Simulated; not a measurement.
The input (input.yaml):

```yaml
crystal:
  periodic: [false, false, false]
  atoms:
    - { symbol: B, position_ang: [0.0, 0.0, 0.0] }
    - { symbol: F, position_ang: [0.0, 0.0, 1.67] }
    - { symbol: H, position_ang: [1.0305, 0.0, -0.595] }
    - { symbol: O, position_ang: [-1.2211, 0.0, -0.705] }
    - { symbol: H, position_ang: [-1.7308, -0.8467, -0.4965] }
    - { symbol: Br, position_ang: [-0.2927, 2.2013, 0.7379] }
    - { symbol: H, position_ang: [-0.1405, 1.0564, 1.7044] }
basis:
  gaussian: { orbitals: def2-SVP }
hamiltonian:
  xc: pbe
relax:
  f_tol: 0.15
  max_steps: 25
  restrain:
    - { distance: [0, 5], at: 3.24, k: 30.0 }
    - { distance: [6, 1], at: 2.12, k: 30.0 }
    - { distance: [0, 1], at: 1.32, k: 30.0 }
    - { distance: [6, 5], at: 1.55, k: 30.0 }
output:
  orbitals: {}
```

Run as:

```bash
$ dft run input.yaml --threads 2 --pin off --max-ram 3072MiB --backend cpu --events-out ev --progress --plain --runs-dir out
```

Hardware: 2 threads of Arm Neoverse V1 (shared host).

**Question.** Roughly how long does this run take, and how much memory?

**Answer.** 15 s, with a peak of 0.14 GiB, for 8 ionic steps.
